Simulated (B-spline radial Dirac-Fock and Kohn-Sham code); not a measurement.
**6s photoionisation of Pa²⁺ near threshold**

System: Pa²⁺ in the configuration [Rn] 5f2 6d1. The computed 6s threshold is 66.47 eV; without correlation, outer thresholds are uncertain by 1 to 2 eV. With an open shell the threshold is an average over the terms of the final ion.

Level of theory: the independent-particle Dirac-Slater model, thresholds from Dirac-Fock; an atomic code on a B-spline grid. Interchannel coupling and autoionising resonances are not included, so magnitudes near threshold are approximate.

```
kinetic energy (eV)  σ (Mb)      β
                1.5   0.136  -0.80
                1.9   0.134  -0.81
                2.3   0.132  -0.82
                2.9   0.129  -0.83
                3.7   0.126  -0.84
                4.6   0.122  -0.85
                5.7   0.117  -0.87
                7.2   0.112  -0.88
                9.0   0.106  -0.88
               11.2  0.0997  -0.88
               14.0  0.0928  -0.86
               17.5  0.0852  -0.82
               21.9  0.0778  -0.76
               27.4  0.0712  -0.64
               34.2  0.0648  -0.49
               42.8  0.0587  -0.31
               53.5  0.0529  -0.09
               66.9  0.0477   0.15
               83.7  0.0424   0.36
              104.7  0.0374   0.57
              130.9  0.0326   0.76
              163.6  0.0278   0.94
              204.6  0.0232   1.09
              255.8  0.0189   1.21
              319.9  0.0150   1.31
              400.0  0.0117   1.40
```

The cross section shows no minimum in this range. It is largest at the lowest energy, 0.136 Mb. β ranges from -0.88 (at 9.0 eV) to 1.40.
